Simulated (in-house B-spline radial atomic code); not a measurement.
## Ac2+: [Rn] 7s1

Computed with a B-spline radial code for spherical atoms: Dirac-Kohn-Sham AM05, spherical fractional occupations, Fermi nucleus of rms radius 5.66974 fm.

Effective charges: Z_r = [3n² - l(l+1)]/(2<r>) from the radius, Z_e = n√(-2ε) from the energy, and Slater's rules. Values are occupation-weighted means over j. An effective charge above Z reflects the relativistic contraction of the inner shells.

```tsv
shell	electrons	ε (eV)	<r> (bohr)	Z_r	Z_e	Slater
1s	2	-106700	0.01434	104.58	88.56	88.70
2s	2	-19691	0.05949	100.86	76.09	84.85
2p	6	-16823	0.05489	91.09	70.33	84.85
3s	2	-4919.8	0.1547	87.24	57.05	77.75
3p	6	-4101.8	0.1574	79.42	52.09	77.75
3d	10	-3236.4	0.1442	72.79	46.27	67.85
4s	2	-1231.9	0.3378	71.04	38.06	61.25
4p	6	-960.12	0.3606	63.77	33.60	61.25
4d	10	-640.8	0.3777	55.60	27.45	49.85
4f	14	-313.6	0.3793	47.46	19.20	38.45
5s	2	-275.38	0.7149	52.46	22.49	31.35
5p	6	-191.99	0.8012	45.55	18.78	31.35
5d	10	-93.797	0.9625	35.84	13.13	17.85
6s	2	-54.352	1.595	33.85	11.99	11.25
6p	6	-34.327	1.933	27.42	9.53	11.25
7s	1	-14.598	3.698	19.87	7.25	4.20
```

The least bound orbital is 7s1/2 at -14.6 eV, and it is also the most diffuse (<r> = 3.698 bohr).

Spin-orbit splittings of the orbital energies (j = l + 1/2 above j = l - 1/2 when positive): 2p 3246 eV, 3p 741 eV, 3d 153 eV, 4p 190 eV, 4d 35.25 eV, 4f 8.881 eV, 5p 42.86 eV, 5d 6.204 eV, 6p 6.98 eV.

For the 1s electron the small component carries 11.8 % of the norm, the zero-frequency Breit interaction raises the level by 454.8 eV, self-energy by 306.2 eV, and vacuum polarisation lowers it by 72.81 eV.

The density falls to 0.001 bohr⁻³ at 4.536 bohr; Σ<r²> = 67.762 bohr² gives, by the non-relativistic formula and without the paramagnetism of open shells, a Langevin diamagnetic susceptibility of -53.67×10⁻⁶ cm³/mol.

Timing: the run behind this needed 4.3 s (wall time) on one thread (processor not recorded).
